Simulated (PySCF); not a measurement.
## Substituent effects on heavy-element NMR

GIAO PBE0/pcSseg-1 with x2c-TZVPall-2c (s decontracted) on the heavy atoms, X2C, PBE0-D3(BJ)/def2-SVP geometries, gas phase, PySCF. M is the heaviest atom of each compound, L the lightest kind of atom bonded to it; the spin change is spin–orbit less spin-free X2C; one conformer each, equivalent atoms averaged; a dash stands where the basis or a missing run makes a value unusable.

Known, with spin–orbit coupling:
| compound | M | σ(M), ppm | δ(M), ppm (reference) | L | σ(L), ppm | spin change at L, ppm | size of Vzz(M), au |
| --- | --- | --- | --- | --- | --- | --- | --- |
| Tc(vinyl)(CO)5 | Tc | 1142 | -2371 (TcO4-) | C | 41.3 | +7.1 | 1.04 |

Question: Order these by σ(Tc) at this level, least shielded first.
A. Tc(CN)(CO)5
B. Tc(PH2)(CO)5
C. Tc(NCO)(CO)5
D. TcH(CO)5

Answer: C (818 ppm), A (1202 ppm), B (1284 ppm), D (1456 ppm).

All values:
| compound | M | σ(M), ppm | δ(M), ppm (reference) | L | σ(L), ppm | spin change at L, ppm | size of Vzz(M), au |
| --- | --- | --- | --- | --- | --- | --- | --- |
| Tc(CN)(CO)5 | Tc | 1202 | -2430 (TcO4-) | C | 69.3 | +9.4 | 0.78 |
| Tc(NCO)(CO)5 | Tc | 818 | -2047 (TcO4-) | C | -18.6 | +8.3 | 0.34 |
| TcH(CO)5 | Tc | 1456 | -2684 (TcO4-) | H | 36.66 | +0.97 | 1.05 |
| Tc(PH2)(CO)5 | Tc | 1284 | -2513 (TcO4-) | C | -22.9 | +8.9 | 0.43 |

Timing: 10 timed runs behind this (inputs of 12 to 16 atoms) took 1.9 to 14 min of wall time each (median 5 min), on one thread of various AMD EPYC, Arm Neoverse and Intel Xeon processors. The hosts were shared, so the times are rough.
